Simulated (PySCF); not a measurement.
Ligand exchange on a metal centre used in film growth or etching (Mo Cl-F). Isolated molecules, 0 K electronic values unless said otherwise.

The dipole moment from two functionals at the same geometries (TPSS-D3(BJ)/def2-SVP), both in PySCF: PBE-D3(BJ)/def2-TZVP and TPSSh-D3(BJ)/def2-TZVP. 

| species | PBE-D3(BJ)/def2-TZVP (D) | TPSSh-D3(BJ)/def2-TZVP (D) |
|---|---|---|
| 1 of 6 Cl replaced by F ([Mo(Cl)5(F)]) | 0.75 | 0.81 |
| 3 of 6 Cl replaced by F (mer-[Mo(Cl)3(F)3]) | 0.82 | 0.88 |
| 4 of 6 Cl replaced by F (cis-[Mo(Cl)2(F)4]) | 1.26 | 1.34 |
| 5 of 6 Cl replaced by F | 0.96 | 1.02 |

Over these rows, drawn at random from the members with no instability flagged (it was tested for open shells, ions and some series alone), PBE minus TPSSh-D3(BJ): mean -0.06 D, from -0.08 D to -0.05 D.
